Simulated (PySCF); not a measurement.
**A series of derivatives of C#CC1[SiH2]C1[SiH2]Cl**

Parent skeleton `[CH:1]#[C:2][CH:3]1[SiH2:4][CH:5]1[SiH2:6][Cl:7]`; one hydrogen on atom 1 is replaced by X. Hydrogens on one atom are averaged.

PySCF 2.14.0 with density-fitted response routines calculation with geometry: GFN2-xTB and σ from GIAO-PBE0/pcSseg-1; in vacuum, averaged over atoms made equivalent by symmetry, fast rotation or ring inversion, single conformer, no relativistic terms.

Shifts are taken against calculated references (same method and geometry level): 13C, 29Si, 1H vs TMS; 35Cl against HCl.

Parent (X = H): C1 71.7, C2 90.7, C3 0.0, Si4 -129.8, C5 8.3, Si6 -16.2, Cl7 -46.3, H(C3) 1.31, H(Si4) 3.02 ppm. Effects are Δδ = δ(X) − δ(H), positive for deshielding.

**Question.** Give Δδ (ppm) for X = CH=NMe, allyl, C(S)CH3, isopropenyl, CH2SiH3, COCH3, CH2F, cPr, CH=NH.

**Answer.** 
```tsv
X	SMILES	C1	C2	C3	Si4	C5	Si6	Cl7	H(C3)	H(Si4)
CH=NMe	C/N=C\C#C[C@@H]1[SiH2][C@@H]1[SiH2]Cl	+7.6	+19.1	+3.0	+3.1	-3.2	+2.8	-13.3	+0.91	+0.06
allyl	C=CCC#C[C@@H]1[SiH2][C@@H]1[SiH2]Cl	+10.1	-1.2	+2.4	-3.1	-3.6	+1.5	-13.5	+0.67	-0.11
C(S)CH3	CC(=S)C#C[C@@H]1[SiH2][C@H]1[SiH2]Cl	+24.0	+37.5	+5.3	+9.2	+5.5	-0.3	+0.4	+0.54	+0.22
isopropenyl	C=C(C)C#C[C@@H]1[SiH2][C@H]1[SiH2]Cl	+14.2	+12.1	+1.5	+1.7	+0.8	-0.6	-1.8	+0.17	+0.04
CH2SiH3	[SiH3]CC#C[C@@H]1[SiH2][C@@H]1[SiH2]Cl	+10.1	-4.7	+2.5	-2.1	-4.9	+2.0	-14.5	+0.67	-0.10
COCH3	CC(=O)C#C[C@@H]1[SiH2][C@H]1[SiH2]Cl	+12.6	+15.9	+1.5	+3.4	+1.2	+0.3	-25.8	+0.55	+0.16
CH2F	FCC#C[C@@H]1[SiH2][C@@H]1[SiH2]Cl	+8.6	+9.6	+2.0	-0.8	-3.6	+1.1	-15.9	+0.71	+0.04
cPr	Cl[SiH2][C@@H]1[SiH2][C@H]1C#CC1CC1	+16.1	-7.3	+1.4	-1.8	+0.5	+0.2	+1.6	+0.08	-0.12
CH=NH	[H]/N=C\C#C[C@@H]1[SiH2][C@@H]1[SiH2]Cl	+11.1	+13.6	+3.1	+3.1	-2.4	+0.7	-14.8	+0.81	+0.07
```

**Question.** Which position responds most, and to which substituents?

**Answer.** C2: from -7.3 ppm with cPr to +37.5 ppm with C(S)CH3.

Cost: 10 timed runs behind this (PBE0/pcSseg-1 NMR shielding; inputs of 14 to 21 atoms) took 47 s to 1.8 min of wall time each (median 88 s), on one thread of various Arm Neoverse processors. The hosts were shared with other jobs, which can slow a run.
